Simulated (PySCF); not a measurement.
Screening by computed properties: pick the candidate that meets the target.

Each SMILES stands for a single optimised conformer of the isolated species, non-relativistic unless stated. Electronic properties by PySCF.

The conformers computed, where there is a choice (atom-mapped SMILES and torsion angles):
- `[CH:1]#[C:2][Si@@H:3]1[CH:4]=[C:5]([S:6][CH3:7])[SiH2:8][O:9]1`: C4–C5–S6–C7 -1°

The conformers of `C#C[SiH2]O[SiH2]S[SiH2]S`, `CN[Si@@H]1CC[Si@H](S)N1` and `NC[C@]1([SiH3])CCCSC1` aren't listed.

Task: Wanted: HOMO energy above -6.5 eV (PBE0/pcSseg-1) and HOMO–LUMO gap below 6.8 eV (PBE0/pcSseg-1), at GFN2-xTB geometries. Which candidate meets both?
A. `C#C[Si@@H]1C=C(SC)[SiH2]O1`
B. `S([SiH2]O[SiH2]C#C)[SiH2]S`
C. `CN[Si@@H]1CC[Si@H](S)N1`
D. `CC#CC1=C(F)OC=C[SiH2]1`
E. `NC[C@]1([SiH3])CCCSC1`

Result: D. Computed values:
```csv
species,HOMO energy,HOMO–LUMO gap
S([SiH2]O[SiH2]C#C)[SiH2]S,-7.54 eV,6.66 eV
CN[Si@@H]1CC[Si@H](S)N1,-6.73 eV,7.22 eV
C#C[Si@@H]1C=C(SC)[SiH2]O1,-6.57 eV,5.87 eV
CC#CC1=C(F)OC=C[SiH2]1,-6.43 eV,5.58 eV
NC[C@]1([SiH3])CCCSC1,-6.06 eV,6.88 eV
```

Timing: 5 timed runs behind this (PBE0/pcSseg-1 NMR shielding; inputs of 16 to 24 atoms) took 45 to 84 s of wall time each (median 78 s), on one thread of various Arm Neoverse processors. The hosts were shared with other jobs.
